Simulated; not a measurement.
C2H8FOSbSi (`CC[O][Sb]([F])[SiH3]`). The species carries charge 0 and has multiplicity 1. Sb takes the def2 core potential.

```tsv
atom	x (Å)	y (Å)	z (Å)
C1	0.7237	-0.8225	2.0687
C2	-0.1666	0.3399	1.6933
O3	-0.5114	0.3068	0.3183
Sb4	0.5813	1.2654	-0.9823
F5	1.9200	-0.1000	-1.2540
Si6	-0.9373	0.3225	-2.8705
H7	0.9344	-0.8112	3.1414
H8	1.6722	-0.7794	1.5280
H9	0.2370	-1.7675	1.8200
H10	0.3211	1.2910	1.9554
H11	-1.1064	0.2989	2.2540
H12	-2.2560	1.0095	-2.8236
H13	-0.3077	0.5824	-4.1927
H14	-1.1042	-1.1358	-2.6560
```

List the harmonic frequencies (cm⁻¹, unscaled) at PBE0-D4/def2-TZVP. (Estimate.)

The program gave: 34, 65, 76, 88, 121, 190, 209, 278, 303, 422, 465, 472, 575, 591, 809, 839, 918, 928, 933, 1096, 1124, 1183, 1313, 1386, 1411, 1474, 1485, 1508, 2213, 2229, 2249, 2985, 3050, 3061, 3128, 3137.

Is this a minimum?

Yes, all 36 modes are real.

Give the ideal-gas thermochemistry at 298.15 K and 1 bar (rigid rotor, harmonic oscillator; point group C1, symmetry number 1).

Zero-point energy 253.3 kJ/mol; H(298) − E = 282.7 kJ/mol; entropy 433.5 J/(mol·K), of which translation 175.9, rotation 122.6, vibration 135.0; G(298) − E = 153.4 kJ/mol. Modes under 100 cm⁻¹ are hindered rotations or soft bends, so the harmonic entropy is rough.

Wall-clock times of runs on this molecule (14 atoms): PBE0-D4/def2-TZVP relaxation, 2.6 min; PBE0-D4/def2-TZVP vibrational analysis, 8.2 min. They ran on 4 threads of Arm Neoverse V2. The hosts were shared with other jobs. The program was a development build.
